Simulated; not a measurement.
Input (B3LYP/def2-TZVPD):

Input:
```yaml
crystal:
  periodic: [false, false, false]
  atoms:
    - {symbol: C, position_ang: [2.26825180, 0.00920836, 0.68037761]}
    - {symbol: C, position_ang: [1.11709528, -0.00001782, 0.01539811]}
    - {symbol: C, position_ang: [0.39616370, -1.26897924, -0.35207038]}
    - {symbol: C, position_ang: [-1.04514369, -1.26034512, 0.17995232]}
    - {symbol: C, position_ang: [-1.79411453, -0.00338328, -0.26429894]}
    - {symbol: C, position_ang: [-1.04460758, 1.26540209, 0.14398108]}
    - {symbol: C, position_ang: [0.39670013, 1.25827010, -0.38806301]}
    - {symbol: H, position_ang: [2.76030041, 0.93658544, 0.94831396]}
    - {symbol: H, position_ang: [2.75990838, -0.91037111, 0.97461799]}
    - {symbol: H, position_ang: [0.94057153, -2.13864466, 0.01963892]}
    - {symbol: H, position_ang: [0.36089062, -1.35318767, -1.44565282]}
    - {symbol: H, position_ang: [-1.01904170, -1.29837675, 1.27369339]}
    - {symbol: H, position_ang: [-1.57111742, -2.15689325, -0.15687746]}
    - {symbol: H, position_ang: [-1.90894295, -0.01888155, -1.35423284]}
    - {symbol: H, position_ang: [-2.80288934, 0.00281320, 0.15575705]}
    - {symbol: H, position_ang: [-1.01848284, 1.33455463, 1.23619566]}
    - {symbol: H, position_ang: [-1.57020277, 2.15221757, -0.21824704]}
    - {symbol: H, position_ang: [0.36145619, 1.31131645, -1.48360021]}
    - {symbol: H, position_ang: [0.94147928, 2.13793714, -0.04126739]}
basis:
  gaussian:
    orbitals: def2-TZVPD
hamiltonian:
  xc: {name: B3LYP}
magnetization: {spin_polarized: true, initial_magnetization: 2}
```

End of the output:

```
integrals: 0.42 GiB planned
1830 factors; their error is unknown
0.60 GiB of the device are held for the grids
2.66 GiB of device memory are held for the factors and their scratch space
mean field: 4.03 GiB planned
mean field evaluation 1: about -7435.9526 eV, gradient 6.0e1 eV
mean field evaluation 2: about -7406.8226 eV, gradient 9.3e1 eV
mean field evaluation 4: about -7453.2652 eV, gradient 5.9e0 eV
mean field evaluation 8: about -7453.4363 eV, gradient 2.1e-1 eV
mean field evaluation 16: about -7453.3701 eV, gradient 8.6e-4 eV
mean field -7453.37008439 eV, -273.9062985258 hartree, gradient 4.6e-5 eV, S^2 2.006748; 0 other end points of the search recorded, 0 dependent functions left out
reference -7453.37044420 eV, -273.9063117484 hartree; 28, 26 occupied and 339, 341 virtual orbitals, 1830 factors
Total energy: -7453.37044420 eV, -273.9063117484 hartree
```

This state (charge 0, triplet) is run at the relaxed geometry of the species with charge 0 and multiplicity 1, and is a spin state other than that species' own.
